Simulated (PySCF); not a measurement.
An unknown is described by computed data only.

Formula: C7H12P2.

| Item | Value |
| --- | --- |
| Rotational structure | rotational constants A, B, C: 1.742, 0.655, 0.503 GHz [GFN2-xTB] |
| 1H NMR | chemical shifts (computed TMS as zero) by class: 7.96 (1 H), 6.54 (1 H), 4.11 (1 H), 2.70 (2 H), 2.40 (2 H), 2.19 (1 H), 2.19 (3 H), 2.14 (1 H) ppm [GIAO PBE0/pcSseg-1] |
| Dipole | 3.62 D [PBE0/pcSseg-1] |
| NMR, other nuclei | isotropic shieldings of nuclei other than C and H, by class: -241 (1 P), -188 (1 P) ppm [GIAO PBE0/pcSseg-1] |
| 13C NMR | chemical shifts (computed TMS as zero) by class: 151.5 (1 C), 148.7 (1 C), 42.2 (1 C), 31.5 (2 C), 25.1 (1 C), 19.6 (1 C) ppm [GIAO PBE0/pcSseg-1] |

Gas-phase values; electronic properties from PySCF, density fitting. Levels stand in brackets. One conformer (not necessarily the lowest) at the GFN2-xTB geometry, without solvent, vibrations or thermal averaging. NMR values are class means; diastereotopic atoms form classes of their own.

Question: Propose a structure and show how it fits.

Answer: Numbering: `[CH3:1]/[CH:2]=[CH:3]/[P:4]=[P:5]\[CH:6]1[CH2:7][CH2:8][CH2:9]1`. 7 carbons fall into 6 classes; from least to most shielded: alkene CH carbon [C2] (151.5 ppm), alkene CH carbon [C3] (148.7 ppm), ring sp3 carbon bound to phosphorus [C6] (42.2 ppm), four-membered-ring carbon [C7/C9] (31.5 ppm, 2 C, up to 2.4 ppm apart in this geometry), allylic carbon [C1] (25.1 ppm), four-membered-ring carbon [C8] (19.6 ppm). Hydrogen classes from least to most shielded: 1 H on an alkene CH carbon, C3 (7.96 ppm), 1 H on an alkene CH carbon, C2 (6.54 ppm), 1 H on an sp3 carbon bound to phosphorus, C6 (4.11 ppm), 2 H on 2 four-membered-ring carbons, C7/C9 (2.70 ppm), 2 H on 2 four-membered-ring carbons, C7/C9 (2.40 ppm, a mean of values up to 0.7 ppm apart in this geometry), 1 H on a four-membered-ring carbon, C8 (2.19 ppm), 3 H on an allylic carbon, C1 (2.19 ppm), 1 H on a four-membered-ring carbon, C8 (2.14 ppm). The other shieldings belong to: -241 ppm, phosphorus bonded to C and P [P5]; -188 ppm, phosphorus bonded to C and P [P4]. The optimised geometry has point group C1 and is an asymmetric top. Structure: `C/C=C/P=P\C1CCC1`. Computed isomers that give other values at the same levels: `C=C/P=P/C1CCCC1` (13C chemical shifts (computed TMS as zero) by class: 159.3 (1 C), 139.7 (1 C), 52.5 (1 C), 39.3 (2 C), 27.7 (2 C) ppm); `CP(C)P1C=CCC=C1` (13C chemical shifts (computed TMS as zero) by class: 135.3 (2 C), 132.4 (2 C), 32.9 (1 C), 14.9 (2 C) ppm); `C#CP(C1CC1)P(C)C` (13C chemical shifts (computed TMS as zero) by class: 101.0 (1 C), 88.1 (1 C), 15.4 (2 C), 12.9 (1 C), 6.1 (2 C) ppm). The assignments are read from this structure; whether some other isomer fits the data as well wasn't checked.

Conformer computed: `[CH3:1]/[CH:2]=[CH:3]/[P:4]=[P:5]\[CH:6]1[CH2:7][CH2:8][CH2:9]1`: C2–C3–P4–P5 179°, P4–P5–C6–C7 76°.

Cost: 4 timed runs behind this (PBE0/pcSseg-1 NMR shielding; inputs of 21 atoms) took 48 s to 2.8 min of wall time each, on one thread of Arm Neoverse V1 (where recorded). Some hosts were shared, so the times are rough.
